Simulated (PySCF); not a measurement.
A series of substituents X on one scaffold: SiH2Cl-X. Gas-phase values, no solvent. One relaxed conformer stands for each flexible species; it need not be the lowest. Strings in code marks are SMILES.

Method: B3LYP-D3(BJ)/def2-TZVP // PBE0-D4/def2-TZVP (PySCF). B3LYP has the VWN-RPA correlation part, as in Gaussian. Delta-SCF ions had no search for a lower state. Excitations are Tamm–Dancoff values on a coarser integration grid. The basis has no diffuse functions, so Rydberg states are missing or too high.

| species | S1 oscillator strength | vertical ionisation energy (Delta-SCF) (eV) | T1 excitation (TDA) (eV) |
|---|---|---|---|
| X = H (`[SiH3]Cl`) | 0.010 | 11.43 | 6.90 |
| X = ethyl (`[SiH2](CC)Cl` (C–C–Si–Cl torsion 61°)) | 0.005 | 10.44 | 7.02 |
| X = isopropyl (`CC([SiH2]Cl)C` (C–C–Si–Cl torsion 177°)) | 0.008 | 10.05 | 6.79 |
| X = dimethylamino | 0.006 | 8.82 | 5.80 |
| X = cyano (`N#C[SiH2]Cl`) | 0.000 | 11.77 | 5.72 |
| X = formyl (`Cl[SiH2]C=O` (O–C–Si–Cl torsion 180°)) | 0.001 | 9.74 | 2.52 |
| X = carboxy (`O=C(O)[SiH2]Cl` (Si–C–O–H torsion -180°, O–C–Si–Cl torsion 179°)) | 0.005 | 10.28 | 4.40 |
| X = mercapto (`S[SiH2]Cl` (H–S–Si–Cl torsion 70°)) | 0.001 | 10.16 | 5.59 |
| X = carbamoyl | 0.005 | 9.47 | 4.20 |
| X = methylamino (`Cl[SiH2]NC` (C–N–Si–Cl torsion 69°)) | 0.007 | 9.45 | 5.92 |
| X = thioformyl (`S=C[SiH2]Cl` (S–C–Si–Cl torsion 180°)) | 0.000 | 9.02 | 1.33 |
| X = AlH2 (`[AlH2][SiH2]Cl`) | 0.016 | 9.54 | 3.30 |
